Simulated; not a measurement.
Values are calculated unless marked as measured or tabulated.
All-electron atom: At LXXV in [Ne] 3s1. Level of theory: scalar-relativistic Kohn-Sham, PBEsol, spin-polarised, spherical densities, finite nucleus; open shells are filled with parallel spins first (spin-orbit coupling, left out, can overturn this in heavy ions); Fermi nuclear charge, rms radius 5.5391 fm (a radial shooting solver on a logarithmic mesh with Libxc functionals).

Normalised radial functions P(r) = r R(r), r in bohr:

| r | 2s up |
|---|---|
| 0.001013 | 0.9604 |
| 0.001395 | 1.1886 |
| 0.001921 | 1.4483 |
| 0.002645 | 1.7262 |
| 0.003642 | 1.9928 |
| 0.005016 | 2.1934 |
| 0.006908 | 2.2404 |
| 0.009513 | 2.0116 |
| 0.0131 | 1.3710 |
| 0.01804 | 0.2305 |
| 0.02484 | -1.3359 |
| 0.03421 | -2.9671 |
| 0.04712 | -4.0241 |
| 0.06489 | -3.9242 |
| 0.08936 | -2.7153 |
| 0.1231 | -1.2340 |
| 0.1695 | -0.3234 |
| 0.2334 | -0.0403 |
| 0.3214 | -0.0018 |
| 0.4426 | 0.0000 |

2s up: eigenvalue -24114 eV, 1 radial node at r = 0.0190 bohr, <r> = 0.0635 bohr, 90 % of the charge inside 0.0986 bohr.

Cost: the calculation behind this took 0.13 s (wall time) on one thread (processor not recorded).
